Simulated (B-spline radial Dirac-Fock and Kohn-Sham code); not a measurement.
**f′ and f″ of Bh, 634 eV to 3.467 keV**

These are calculated numbers from an atomic code on a B-spline grid; the model is the dispersion relation over Dirac-Hartree-Slater subshell photoionisation cross sections, with the Kissel-Pratt high-energy constant (isolated atom, no bound-bound lines or fine structure). The forward scattering factor is f₀ + f′ + i f″.

Edges near this range: N1 2505.9 eV, N2 2291.1 eV, N3 1720.8 eV, N4 1381.1 eV, N5 1284.1 eV, N6 835.7 eV, N7 807.5 eV, O1 620.2 eV, O2 526.2 eV.

```tsv
hν (eV)	λ (Å)	f′ (e)	f″ (e)
634	19.56	?	?
649.2	19.10	-74.880	10.273
781.9	15.86	-82.131	10.331
849.9	14.59	-94.043	11.728
928.7	13.35	-106.186	49.310
944.4	13.13	-99.016	56.267
1000	12.40	-76.700	59.787
1152	10.76	-56.778	51.978
1253.6	9.890	-52.383	47.699
1486.9	8.338	-41.011	49.159
1765	7.025	-32.251	44.140
1947	6.368	-27.244	39.770
2000	6.199	-26.259	38.610
2098	5.910	-24.758	36.584
2984.4	4.154	-18.807	24.611
3467	3.576	-18.251	20.332
```

Question: What are f′ and f″ at 634 eV?

Answer: f′ = -74.574 and f″ = 10.222 electrons. By the optical theorem f″ corresponds to a photoabsorption cross section 2 rₑ λ f″ = 1.13e+06 b.
